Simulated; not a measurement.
Values are calculated unless marked as measured or tabulated.
Ionisation ladder of praseodymium, from Pr I to Pr XXII. Each ion is in the ground configuration listed by NIST, and IE = E(next ion) - E(this ion). Level of theory: non-relativistic Kohn-Sham, LDA (Slater exchange, Perdew-Wang correlation), spin-unpolarised, spherical densities, point nucleus; relativity is left out, which matters for an element this heavy (a radial shooting solver on a logarithmic mesh with Libxc functionals).

species,configuration,E (hartree),"IE, Delta-SCF (eV)",-e(HOMO) (eV),HOMO,<r> HOMO (bohr),"IE, NIST (eV)",kind,error (eV)
Pr I,[Xe] 4f3 6s2,-8917.6404,5.606,3.389,6s,4.66,5.470,semi-emp.,+0.136
Pr II,[Xe] 4f3 6s1,-8917.4344,10.281,7.914,6s,4.22,10.63,semi-emp.,-0.350
Pr III,[Xe] 4f3,-8917.0566,24.948,16.726,4f,1.06,21.624,exp.,+3.325
Pr IV,[Xe] 4f2,-8916.1397,43.200,33.652,4f,0.961,38.98,semi-emp.,+4.219
Pr V,[Xe] 4f1,-8914.5522,63.757,53.128,4f,0.894,57.53,semi-emp.,+6.227
Pr VI,[Xe],-8912.2091,84.916,76.279,5p,1.56,82,theory,+2.916
Pr VII,[Kr] 4d10 4f1 5s2 5p4,-8909.0885,95.174,84.249,4f,0.863,97,theory,-1.826
Pr VIII,[Kr] 4d10 4f1 5s2 5p3,-8905.5910,109.63,100.80,4f,0.848,112,theory,-2.4
Pr IX,[Kr] 4d10 4f1 5s2 5p2,-8901.5621,122.80,116.99,5p,1.49,131,theory,-8.2
Pr X,[Kr] 4d10 4f2 5s2,-8897.0493,150.27,128.73,4f,0.847,148,theory,+2.3
Pr XI,[Kr] 4d10 5s2 5p1,-8891.5269,158.29,150.42,5p,1.42,162,theory,-3.7
Pr XII,[Kr] 4d10 5s2,-8885.7099,193.89,185.49,5s,1.32,196,theory,-2.1
Pr XIII,[Kr] 4d10 5s1,-8878.5844,210.60,202.30,5s,1.30,217.0,semi-emp.,-6.4
Pr XIV,[Kr] 4d10,-8870.8450,353.87,338.20,4d,0.688,350,theory,+3.9
Pr XV,[Kr] 4d9,-8857.8407,385.67,369.65,4d,0.678,378,theory,+7.7
Pr XVI,[Kr] 4d8,-8843.6675,418.18,401.81,4d,0.669,412,theory,+6.2
Pr XVII,[Kr] 4d7,-8828.2996,451.37,434.66,4d,0.659,445,theory,+6.4
Pr XVIII,[Kr] 4d6,-8811.7119,485.24,468.20,4d,0.651,478,theory,+7.2
Pr XIX,[Kr] 4d5,-8793.8797,519.76,502.39,4d,0.642,516,theory,+3.8
Pr XX,[Kr] 4d4,-8774.7789,554.92,537.24,4d,0.634,554,theory,+0.9
Pr XXI,[Kr] 4d3,-8754.3859,590.72,572.72,4d,0.626,590,theory,+0.7
Pr XXII,[Kr] 4d2,-8732.6775,627.13,608.82,4d,0.618,627,theory,+0.1

Reference values: NIST Atomic Spectra Database (exp. = measured, semi-emp. = semi-empirical, theory = theoretical value adopted there). The ionisation energy per charge of the ion left behind rises most, in proportion, at Pr III ([Xe] 4f3), from 5.140 to 8.316 eV. Against the entries that are not theoretical the mean signed error is +5.5 % and the largest +15.4 %. Relativity is left out here, which matters for elements this heavy. Spin polarisation and multiplet splitting are left out, so open shells lie too high by an amount that depends on their filling.

Beside tabulated values, note that spin-unpolarised runs miss the spin-polarisation part of the exchange energy of open shells.

Timing: 23 timed runs behind this needed 0.1 to 0.16 s of wall time each (median 0.12 s), on one thread (processor not recorded).
